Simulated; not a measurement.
Reactions of C3H9NO, SMILES `CCOCN`.

Gas-phase electronic energies from the program, PBE0-D4/def2-TZVP geometries. CCSD(T)/CBS is the MP2 limit (def2-TZVPP, def2-QZVPP) plus CCSD(T) − MP2 in def2-TZVPP, frozen cores. This one scheme is used for every species. Functionals use def2-TZVPP. Each species was taken in one conformer, which may not be the lowest.

```
                                                              reaction  PBE0-D4 (eV)  MP2/CBS(def2) (eV)  ωB97X-V (eV)
                                         `CCOCN` + H–F → `NCF` + `CCO`         -0.01                0.11         -0.05
                                       `CCOCN` + `PS` → `NCSP` + `CCO`         -0.15               -0.21         -0.06
                               `CCOCN` + `N=CCN` → `C/N=C\CN` + `COCN`          0.52                0.55          0.54
                                         `CCOCN` + H–F → `CCOCF` + NH₃          0.01                0.11         -0.06
`CCOCN` + `C=C[SiH](O)O[SiH2]O` → `C=C[Si@@H](O)O[Si@@H](C)O` + `COCN`         -0.44               -0.42         -0.40
```

Give the CCSD(T)/CBS values in the same order. (Best estimate.)

The calculation gave: 0.06, -0.14, 0.54, 0.04, -0.41 eV.

Largest T1 diagnostic: 0.012, for `PS`.

Wall-clock times of runs on species here: PBE0-D4/def2-TZVP vibrational analysis (8 runs), 1.2 s to 3.3 min each. They ran on 2 to 4 threads of various AMD EPYC and Arm Neoverse processors (where recorded). Some shared hosts; development build.
